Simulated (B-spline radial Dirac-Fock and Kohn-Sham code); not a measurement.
# The Pu atom: differential elastic cross section for electrons at 2.5 keV

Method: relativistic (Dirac) partial waves in the static field of the Dirac-Fock atom with Furness-McCarthy exchange, without polarisation or absorption potentials. Computed with an atomic code on a B-spline grid.

```csv
θ (°),dσ/dΩ (Å²/sr),Sherman function
5,20.0,0.000
10,3.30,0.001
15,1.02,0.006
20,0.467,0.010
25,0.256,0.003
30,0.155,-0.018
35,0.101,-0.044
40,0.0706,-0.057
45,0.0534,-0.037
50,0.0428,0.013
55,0.0353,0.078
60,0.0291,0.136
65,0.0232,0.169
70,0.0178,0.161
75,0.0131,0.086
80,0.00978,-0.078
85,0.00844,-0.275
90,0.00930,-0.342
95,0.0120,-0.265
100,0.0158,-0.152
105,0.0193,-0.054
110,0.0211,0.027
115,0.0202,0.098
120,0.0165,0.175
125,0.0107,0.284
130,0.00462,0.499
135,0.000925,0.890
140,0.00232,-0.509
145,0.0110,-0.306
150,0.0277,-0.191
155,0.0518,-0.128
160,0.0806,-0.088
165,0.110,-0.059
170,0.136,-0.037
175,0.153,-0.018
```

The total elastic cross section is 2.54 Å², the first transport cross section 0.327 Å² and the second, weighted with (3/2) sin²θ, 0.331 Å². The mean deflection is ⟨1 − cos θ⟩ = 0.129, and 5.5 % of the collisions scatter beyond 90°.

On this grid of angles the cross section has minima near 85°, 135°.

Phase shifts modulo π (rad) for κ = −1 to −5: 0.940, -1.210, 0.082, 1.543, 0.199.
